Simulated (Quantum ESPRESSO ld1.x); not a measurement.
The nobelium ion No82+, configuration [Ar] 3d2.

All-electron calculation, scalar-relativistic Kohn-Sham, LDA (Slater exchange, Perdew-Zunger correlation), spin-polarised, spherical densities, point nucleus; open shells are filled with parallel spins first. Program: ld1.x of Quantum ESPRESSO 7.5.

Energy parts (eV):
total: -764296.4
kinetic: 999887.2
electron-nucleus: -1827042.3
Hartree: 70366.8
exchange-correlation: -7508.1

Orbitals (lengths in bohr, moments of r in powers of bohr; <r^-3> diverges for s and p1/2):
orbital,occ.,eigenvalue (eV),<r^4>,<r^-3>
1s up,1,-157746.819,1.094e-07,-
1s down,1,-157746.359,1.094e-07,-
2s up,1,-36507.812,0.00001380,-
2s down,1,-36493.082,0.00001378,-
2p up,3,-30467.544,0.00001411,75800
2p down,3,-30453.941,0.00001408,75870
3s up,1,-14093.181,0.0004105,-
3s down,1,-14072.967,0.0004114,-
3p up,3,-12390.685,0.0005027,21730
3p down,3,-12371.647,0.0005041,21680
3d up,2,-11350.002,0.0003558,2221
3d down,0,-11326.532,0.0003574,2218

The highest occupied level is 3d up at -11350.0 eV. Spin moment in Bohr magnetons: 2.

Timing: the calculation behind this took 0.72 s on one thread of Intel Xeon at 2.6 GHz. The host was shared with other jobs, which can slow a run.
